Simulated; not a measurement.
Values are calculated unless marked as measured or tabulated.
Question: Neutral francium, [Rn] 7s1. Level of theory: non-relativistic Kohn-Sham, LDA (Slater exchange, Perdew-Wang correlation), spin-polarised, spherical densities, point nucleus (a radial shooting solver on a logarithmic mesh with Libxc functionals). Every spin shell is full or empty, so the densities are truly spherical. Functionals are evaluated on that one density, not self-consistently. Rank these orbital-free kinetic functionals by their error against the exact value of the orbitals, and give that value: Thomas-Fermi, von Weizsacker, TF + vW, APBEK, Perdew 92, Thakkar, LKT, DePristo-Kress, Ernzerhof.

Answer: Exact: 22463.6 hartree. From best to worst, with 100 (|E| - |E exact|)/|E exact| (equal figures are ties): APBEK +0.06, DePristo-Kress -0.19, Ernzerhof -0.46, Perdew 92 -0.65, Thakkar -0.79, Thomas-Fermi -4.48, LKT +15.41, TF + vW +29.91, von Weizsacker -65.61.

Cost: the run behind this took 0.44 s of wall time on one thread (processor not recorded).
